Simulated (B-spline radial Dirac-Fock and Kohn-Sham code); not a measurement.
# How the binding energies of Es⁹⁰⁺ add up

System: Es⁹⁰⁺, [He] 2s2 2p5; nuclear rms radius 5.8505 fm (A = 252).

Input file task.json (cfg lists n, l and occupation; rrms is the nuclear radius in fm):

```json
{"items": [{
  "Z": 99,
  "q": 90,
  "cfg": [[1, 0, 2], [2, 0, 2], [2, 1, 5]],
  "A": 252,
  "rrms": 5.8505,
  "do": ["binding"]
}]}
```

Run with: `python xray_run.py task.json out`

The computed values come from a radial atomic solver: Dirac-Fock ΔSCF + Breit + QED. Electron correlation is not included. Energies are counted from the vacuum level.

All terms are in eV, carry their sign (relaxation lowers the binding energy) and add up to the binding energy; ⟨r⟩ is the mean radius of the orbital in the initial state.

```
subshell  −ε (Koopmans)  relaxation    Breit      QED  binding energy  ⟨r⟩ (bohr)
      1s       150065.0      -26.91  -570.14  -336.60        149131.4       0.012
      2s        36712.2       -3.00   -70.58   -61.34         36577.2       0.049
      2p        32166.4       -3.42   -75.08    -9.50         32078.4       0.050
```

For the deepest level, K (1s), the Breit terms make up -0.382 % of the binding energy, QED -0.226 % and orbital relaxation -0.018 %.

Going to the tabulated ground configuration of the next ion removes an electron from L2,3 (2p), computed at 32078.4 eV. NIST lists 30100 ± 300 eV as the ionisation energy of this species (theoretical), -1978.38 eV from the computed value. Where a p, d or f shell is open in either ion the computed value averages over both j values and all terms, while the table refers to the lowest levels; that difference holds spin-orbit splitting (largest in heavy or highly charged ions), term energies where several electrons share open shells, and correlation, and it can reach 10 % or more.
